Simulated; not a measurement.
Other settings, tried on Au(NCMe)H (C2H4AuN).

```yaml
crystal:
  periodic: [false, false, false]
  atoms:
    - {symbol: Au, position_ang: [-0.013584, 0.007940, -2.985044]}
    - {symbol: N, position_ang: [-0.009757, -0.000955, -0.862153]}
    - {symbol: C, position_ang: [-0.002552, -0.002937, 0.292562]}
    - {symbol: C, position_ang: [0.007766, -0.004742, 1.746986]}
    - {symbol: H, position_ang: [0.272212, 0.995532, 2.121871]}
    - {symbol: H, position_ang: [0.746388, -0.732006, 2.116492]}
    - {symbol: H, position_ang: [-0.986833, -0.278915, 2.129824]}
    - {symbol: H, position_ang: [-0.013640, 0.016073, -4.560538]}
basis:
  gaussian: {orbitals: def2-mTZVPP, fitting: {mean_field: cc-pVTZ-jkfit}}
hamiltonian: {xc: {name: revPBE0}}
output: {forces: true}
```

```sh
$ dft run in.yaml --threads 4 --pin off --events-out ev --progress --plain --max-ram 3916MiB
```

Shortened log:

```
Functional definition: revPBE0
  name "revPBE0"
  cite "Zhang & Yang, Phys. Rev. Lett. 80, 890 (1998) doi:10.1103/PhysRevLett.80.890"
  cite "Adamo & Barone, J. Chem. Phys. 110, 6158 (1999) doi:10.1063/1.478522"
  cite "Perdew, Burke & Ernzerhof, Phys. Rev. Lett. 77, 3865 (1996) doi:10.1103/PhysRevLett.77.3865"
  parameter a = 0.25
  parameter kappa = 1.245
  parameter beta = 0.06672455060314922
  exchange = (1 - a)*pbe_x(kappa = kappa, mu = beta*pi^2/3) + a*exact_x
  correlation = pbe_c(beta = beta)
Error: [file] the basis set cc-pVTZ-JKFIT has no functions for Au
```

In the def2 sets Au takes a core potential; there is no spin–orbit coupling.

Time and hardware: the calculation behind this (8 atoms in its input) lasted 0.1 s of wall time on 4 threads of Arm Neoverse V1. The host was shared, so the time is rough. The program was a development build.
